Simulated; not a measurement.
Values are calculated unless marked as measured or tabulated.
Valence configurations of Hs II (all share [Rn]). Code: a radial shooting solver on a logarithmic mesh with Libxc functionals. Model: Dirac Kohn-Sham, LDA (Slater exchange, Perdew-Wang correlation), spin-unpolarised, spherical densities, finite nucleus; open shells are shared between the two j in proportion to 2j + 1; Fermi nuclear charge, rms radius 5.97 fm (estimated from 0.836 A^(1/3) + 0.57 fm). Energies are relative to 5f14 6d5 7s2; eigenvalues in eV.

| valence | E (eV) | e(5f5/2) | e(5f7/2) | e(6d3/2) | e(6d5/2) | e(7p1/2) |
|---|---|---|---|---|---|---|
| 5f14 6d5 7s2 | 0.000 | -54.928 | -50.424 | -15.744 | -13.584 | - |
| 5f13.5 6d5 7s2 7p0.5 | 23.333 | -59.907 | -55.332 | -17.847 | -15.492 | -10.576 |
| 5f13.5 6d5.5 7s2 | 19.559 | -57.981 | -53.409 | -16.397 | -14.125 | - |
| 5f14 6d6 7s1 | 1.715 | -53.161 | -48.660 | -14.619 | -12.559 | - |
| 5f12.5 6d6.5 7s2 | 62.341 | -64.114 | -59.408 | -17.683 | -15.187 | - |
| 5f12 6d5 7s2 7p2 | 106.31 | -75.251 | -70.464 | -24.372 | -21.435 | -13.166 |
| 5f13 6d5 7s2 7p1 | 48.797 | -64.960 | -60.315 | -19.991 | -17.442 | -11.453 |
| 5f13.5 6d7.5 | 22.715 | -54.462 | -49.896 | -14.136 | -12.062 | - |
| 5f13.5 6d4.5 7s2 7p1 | 27.486 | -61.846 | -57.268 | -19.290 | -16.852 | -11.326 |
| 5f14 6d4 7s2 7p1 | 7.391 | -58.741 | -54.230 | -18.580 | -16.255 | -11.191 |

NIST lists [Rn] 5f14 6d5 7s2 as the ground configuration; this level of theory agrees among the configurations tried. The energies are those of spherical spin-averaged densities, not of single terms.

Timing: 10 timed runs behind this took 0.26 to 0.28 s of wall time each (median 0.27 s), on one thread (processor not recorded).
